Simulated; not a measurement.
Values are calculated unless marked as measured or tabulated.
Coulomb parameter of the 6d shell of the dubnium ion Db3+ in the model configuration [Rn] 5f14 6d1 7s1, as a second difference U = [E(n + 0.5) + E(n - 0.5) - 2 E(n)] / (0.5)^2 with all orbitals relaxed. "Bare": the charge of the atom changes with n. "Screened": the 7s shell takes up the change at fixed total charge, which measures U(6d,6d) + U(7s,7s) - 2 U(6d,7s). Code: a radial shooting solver on a logarithmic mesh with Libxc functionals. Model: scalar-relativistic Kohn-Sham, PBEsol, spin-unpolarised, spherical densities, finite nucleus; Fermi nuclear charge, rms radius 5.96 fm (estimated from 0.836 A^(1/3) + 0.57 fm).

case                   configuration  E - E(n) (eV)
start              [Rn] 5f14 6d1 7s1          0.000
bare +0.5        [Rn] 5f14 6d1.5 7s1        -13.080
bare -0.5        [Rn] 5f14 6d0.5 7s1         15.708
screened +0.5  [Rn] 5f14 6d1.5 7s0.5          0.379
screened -0.5  [Rn] 5f14 6d0.5 7s1.5         -0.289

U(bare) = 10.512 eV, U(screened by 7s) = 0.358 eV, against the Slater integral F0(6d,6d) = 12.133 eV with frozen orbitals.

Timing: 5 timed runs behind this needed 0.18 to 0.19 s of wall time each (median 0.18 s), on one thread (processor not recorded).
